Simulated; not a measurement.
Consider the redistribution: `B[AsH]C[SiH3]` + `OC1([SiH3])CC1` → `BC1(O)CC1` + `[SiH3]C[AsH][SiH3]`.

Gas-phase electronic energies from the program, PBE0-D4/def2-TZVP geometries. CBS: MP2 limit from def2 TZ/QZ plus the TZ coupled-cluster correction, frozen cores. DFT in def2-TZVPP. B3LYP here is the variant with VWN-RPA as its local correlation; programs differ in this. For As outer-core shells are correlated without core-valence functions, which leaves a few kJ/mol of doubt a bond. Scalar relativity is left out up to krypton. One conformer a species, not always the lowest.

`B[AsH]C[SiH3]`:

Cartesian coordinates in Å:
```
B -0.539 -2.112 0.154
As -1.517 -0.517 -0.469
C -0.621 0.995 0.424
Si 1.179 1.121 -0.060
H -0.186 -2.175 1.293
H -0.471 -3.070 -0.554
H -0.971 -0.383 -1.876
H -1.176 1.906 0.196
H -0.720 0.809 1.497
H 1.875 -0.131 0.342
H 1.291 1.275 -1.535
H 1.856 2.281 0.588
```

`OC1([SiH3])CC1`:

```xyz
13

O    -0.722   -0.172    1.632
C    -0.151    0.007    0.356
Si   -0.758   -1.183   -0.952
C     0.092    1.443    0.009
C     1.254    0.554    0.314
H    -0.354   -0.976    2.011
H    -0.035   -0.924   -2.227
H    -2.220   -1.032   -1.172
H    -0.486   -2.581   -0.516
H    -0.202    2.154    0.772
H    -0.067    1.772   -1.010
H     1.736    0.684    1.276
H     1.912    0.252   -0.492
```

`BC1(O)CC1`:

Cartesian coordinates in Å:
```
B 1.135 0.094 0.742
C 0.238 -0.603 -0.239
O -0.404 -1.780 0.015
C -0.440 0.233 -1.232
C -0.645 0.754 0.175
H 1.249 -0.399 1.832
H 1.828 1.007 0.408
H -0.017 -2.154 0.814
H -1.289 -0.219 -1.731
H 0.177 0.863 -1.861
H -0.291 1.756 0.379
H -1.541 0.448 0.698
```

`[SiH3]C[AsH][SiH3]`:

Z-matrix (Å, degrees):
```
Si
C 1 1.872
H 1 1.489 2 110.8
H 1 1.487 2 110.0 3 120.4
H 1 1.487 2 109.8 3 -120.1
As 2 1.989 1 111.3 3 -175.9
H 2 1.093 1 109.6 3 -58.5
H 2 1.092 1 110.2 3 60.2
Si 6 2.362 2 96.2 1 -157.2
H 6 1.525 2 96.0 1 -64.4
H 9 1.489 6 111.8 2 45.9
H 9 1.487 6 108.2 2 -73.5
H 9 1.487 6 110.0 2 167.7
```

```json
{"level": "PBE-D4", "ΔE (kJ/mol)": "-52.8", "difference from CCSD(T)/CBS": "-15.8"}
{"level": "r2SCAN-D4", "ΔE (kJ/mol)": "-47.3", "difference from CCSD(T)/CBS": "-10.3"}
{"level": "PBE0-D4", "ΔE (kJ/mol)": "-47.6", "difference from CCSD(T)/CBS": "-10.6"}
{"level": "B3LYP-D4", "ΔE (kJ/mol)": "-37.3", "difference from CCSD(T)/CBS": "-0.3"}
{"level": "ωB97X-V", "ΔE (kJ/mol)": "-35.1", "difference from CCSD(T)/CBS": "1.9"}
{"level": "ωB97M-V", "ΔE (kJ/mol)": "-42.8", "difference from CCSD(T)/CBS": "-5.8"}
{"level": "B2PLYP", "ΔE (kJ/mol)": "-38.2", "difference from CCSD(T)/CBS": "-1.2"}
{"level": "PBE", "ΔE (kJ/mol)": "-53.5", "difference from CCSD(T)/CBS": "-16.5"}
{"level": "r2SCAN", "ΔE (kJ/mol)": "-47.6", "difference from CCSD(T)/CBS": "-10.6"}
{"level": "PBE0", "ΔE (kJ/mol)": "-48.3", "difference from CCSD(T)/CBS": "-11.3"}
{"level": "B3LYP", "ΔE (kJ/mol)": "-38.5", "difference from CCSD(T)/CBS": "-1.5"}
{"level": "HF/def2-TZVPP", "ΔE (kJ/mol)": "-13.3", "difference from CCSD(T)/CBS": "23.7"}
{"level": "MP2/def2-TZVPP", "ΔE (kJ/mol)": "-42.0", "difference from CCSD(T)/CBS": "-5.0"}
{"level": "SCS-MP2/def2-TZVPP", "ΔE (kJ/mol)": "-35.1", "difference from CCSD(T)/CBS": "1.9"}
{"level": "CCSD/def2-TZVPP", "ΔE (kJ/mol)": "-31.2", "difference from CCSD(T)/CBS": "5.8"}
{"level": "CCSD(T)/def2-TZVPP", "ΔE (kJ/mol)": "-36.7", "difference from CCSD(T)/CBS": "0.3"}
{"level": "HF/def2-QZVPP", "ΔE (kJ/mol)": "-13.4", "difference from CCSD(T)/CBS": "23.6"}
{"level": "MP2/def2-QZVPP", "ΔE (kJ/mol)": "-42.2", "difference from CCSD(T)/CBS": "-5.2"}
{"level": "SCS-MP2/def2-QZVPP", "ΔE (kJ/mol)": "-35.0", "difference from CCSD(T)/CBS": "2.0"}
{"level": "HF/CBS(def2)", "ΔE (kJ/mol)": "-13.4", "difference from CCSD(T)/CBS": "23.6"}
{"level": "MP2/CBS(def2)", "ΔE (kJ/mol)": "-42.3", "difference from CCSD(T)/CBS": "-5.3"}
{"level": "CCSD/CBS(def2)", "ΔE (kJ/mol)": "-31.5", "difference from CCSD(T)/CBS": "5.5"}
{"level": "CCSD(T)/CBS", "ΔE (kJ/mol)": "-37.0", "difference from CCSD(T)/CBS": "0"}
```

Largest T1 diagnostic among the species: 0.014.

From PBE to PBE0 (25 % exact exchange), in def2-TZVPP and without D4, ΔE moves by +5.2 kJ/mol. In def2-TZVPP, CCSD(T) changes the Hartree–Fock value by −23.4 kJ/mol (the triples alone add −5.5 kJ/mol) and MP2 changes it by −28.7 kJ/mol.

CCSD(T)/CBS has its own doubt, a few kJ/mol and more with outer-core shells, so smaller differences from it don't rank the levels.

Wall times of runs on species here (12 to 13 atoms): PBE-D4/def2-TZVPP single point (4 runs), 1.8 to 3.9 s each; B3LYP-D4/def2-TZVPP single point (4 runs), 3.7 to 9 s each; r2SCAN-D4/def2-TZVPP single point (4 runs), 3.1 to 7 s each; wB97M-V/def2-TZVPP single point (4 runs), 7.5 to 20 s each; MP2/def2-QZVPP single point (4 runs), 20 to 43 s each; CCSD(T)/def2-TZVPP single point (4 runs), 1.8 to 6.6 min each. They ran on 4 threads of various Arm Neoverse and Intel Xeon processors. The hosts were shared with other jobs. The program was a development build.
